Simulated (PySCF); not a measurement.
C2H5NO, charge +1, doublet, geometry from GFN2-xTB (a state made from the parent by changing its charge; the spin is typed, not shown lowest); PySCF with PBE0/6-31G, IEF-PCM(water).

A correct input:

Here is a job for PySCF.
```python
from pyscf import gto, scf, dft, solvent

mol = gto.Mole()
mol.atom = '''
    C    -1.194592   -0.316296   -0.610601
    C     0.118665    0.058956    0.137013
    N     1.255977   -0.073158   -0.483040
    O    -0.166682    0.436085    1.246436
    H    -1.120780   -1.379002   -0.852796
    H    -1.259697    0.347853   -1.475539
    H    -2.073074   -0.159509    0.020132
    H     2.121460    0.168506   -0.005977
    H     1.329269   -0.410381   -1.434502
'''
mol.basis = '6-31g'
mol.charge = 1
mol.spin = 1
mol.verbose = 4
mol.build()

mf = dft.UKS(mol)
mf.xc = 'pbe0'
mf = mf.PCM()
mf.with_solvent.method = 'IEF-PCM'
mf.with_solvent.eps = 78.3553
mf.kernel()
```

It converges to -208.66733 Eh.

Edit:
```diff
 mf.with_solvent.method = 'IEF-PCM'
-mf.with_solvent.eps = 78.3553
+mf.with_solvent.eps = 1.78
 mf.kernel()
```

Question: Predict the outcome of the edited job.

Answer: The optical dielectric constant of water was typed for the static one. The run ends without an error, but with the wrong result: -208.60705 Eh against -208.66733 Eh for the correct input (37.82 kcal/mol).

Edit:
```diff
 mf.with_solvent.method = 'IEF-PCM'
-mf.with_solvent.eps = 78.3553
+mf.with_solvent.eps = 'water'
 mf.kernel()
```

Question: What does the program do after this edit?

Answer: Eps was given the solvent's name. The program stops before any SCF cycle: `TypeError: unsupported operand type(s) for -: 'str' and 'float'`.
